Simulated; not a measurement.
Reactions of CH3ClO3W, SMILES `C[O][W](=[O])(=[O])[Cl]`.

Isolated molecules relaxed with PBE0-D4/def2-TZVP; ΔE leaves out vibrations. CBS: MP2 limit from def2 TZ/QZ plus the TZ coupled-cluster correction, frozen cores. This one scheme is used for every species. Elements past krypton have def2 core potentials. For Br, Hf, In, W outer-core shells are correlated without core-valence functions, which leaves a few kJ/mol of doubt a bond. Scalar relativity is left out up to krypton. Each species was taken in one conformer, which may not be the lowest.

Question: Order these by ΔE at CCSD(T)/CBS, lowest first. (An estimate is asked.)
A. `C[O][W](=[O])(=[O])[Cl]` + H₂O → `[O]=[W](=[O])([OH])[Cl]` + CH₃OH
B. `C[O][W](=[O])(=[O])[Cl]` + CH₄ → `[CH3][W](=[O])(=[O])[Cl]` + CH₃OH
C. `C[O][W](=[O])(=[O])[Cl]` + `CNc1ccccc1` → `CN(C)c1ccccc1` + `[O]=[W](=[O])([OH])[Cl]`
D. `C[O][W](=[O])(=[O])[Cl]` + `CB(N)N` → `[NH2][W](=[O])(=[O])[Cl]` + `COB(C)N`
E. `C[O][W](=[O])(=[O])[Cl]` + `[CH3][In]([F])[Br]` → `[CH3][W](=[O])(=[O])[Cl]` + `C[O][In]([F])[Br]`
F. `C[O][W](=[O])(=[O])[Cl]` + `[NH2][In]([Cl])[Cl]` → `C[O][W]([NH2])(=[O])=[O]` + `[Cl][In]([Cl])[Cl]`
G. `C[O][W](=[O])(=[O])[Cl]` + dimethylamine → `C[O][W](=[O])(=[O])[N](C)C` + HCl
H. `C[O][W](=[O])(=[O])[Cl]` + `[OH][Hf]([F])([Cl])[Cl]` → `[O]=[W](=[O])([F])[Cl]` + `C[O][Hf]([OH])([Cl])[Cl]`

Answer: F (-8.2 kcal/mol), C (-3.4 kcal/mol), D (+0.2 kcal/mol), A (+4.2 kcal/mol), H (+6.4 kcal/mol), G (+8.7 kcal/mol), E (+23.7 kcal/mol), B (+28.7 kcal/mol).

Largest T1 diagnostic: 0.023, for `[CH3][W](=[O])(=[O])[Cl]`.

Wall times of runs on species here (2 to 20 atoms): PBE0-D4/def2-TZVP relaxation (22 runs), 0.65 s to 1.7 min each on 2 to 4 threads, plus one NVIDIA H100 GPU for 4 of the runs; PBE0-D4/def2-TZVP vibrational analysis (18 runs), 0.8 s to 3.2 min each on 2 to 4 threads. They ran on various AMD EPYC, Arm Neoverse and Intel Xeon processors (where recorded). Some hosts and some GPUs were shared, and the program was a development build.
